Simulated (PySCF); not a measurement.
C3H7AlCl2, singlet, at a GFN2-xTB geometry (such geometries of metal compounds can be far from the true shape).

The PySCF input:
```python
from pyscf import gto, scf, dft, solvent

mol = gto.M(
    atom='''
Al    0.074185    0.382495    0.077455
Cl    1.812452    1.172591   -0.629824
Cl   -0.792313    1.261203    1.697299
C    -0.796180   -1.207801   -0.829407
C    -1.588180   -2.059165    0.171598
C     0.233722   -2.050639   -1.592057
H    -1.519618   -0.837385   -1.573015
H    -2.148933   -2.839054   -0.344706
H    -0.920280   -2.536750    0.886894
H    -2.292987   -1.442062    0.727767
H     0.804695   -1.429139   -2.280910
H    -0.259831   -2.835083   -2.166789
H     0.934022   -2.521820   -0.904033
''',
    basis='6-31g',
    charge=0,
    spin=0,
    verbose=4,
)

mf = dft.RKS(mol)
mf.xc = 'b3lyp'
mf = mf.PCM()
mf.with_solvent.method = 'IEF-PCM'
mf.with_solvent.eps = 8.93
mf.with_solvent.r_probe = 0.5
mf.kernel()
```

Q: What is the computed HOMO energy (B3LYP/6-31G, IEF-PCM(dichloromethane) in PySCF)?

A: -7.55 eV

Q: What total energy does B3LYP/6-31G, IEF-PCM(dichloromethane) give?

A: -1281.4137 Eh

Q: What is the computed nuclear repulsion energy (B3LYP/6-31G, IEF-PCM(dichloromethane))?

A: 408.2341 Eh

Q: Estimate the Mulliken (on the basis functions themselves) charges in atom order that B3LYP/6-31G, IEF-PCM(dichloromethane) returns for this input.

A: Al1 0.76, Cl2 -0.30, Cl3 -0.30, C4 -0.41, C5 -0.40, C6 -0.40, H7 0.17, H8 0.14, H9 0.14, H10 0.15, H11 0.15, H12 0.14, H13 0.14

Q: Predict the dipole moment from B3LYP/6-31G, IEF-PCM(dichloromethane).

A: 3.10 D

Q: Give the HOMO-LUMO gap at the level B3LYP/6-31G, IEF-PCM(dichloromethane).

A: 6.32 eV

Q: Roughly what does it cost on one core?

A: around 60 core-seconds (rough).
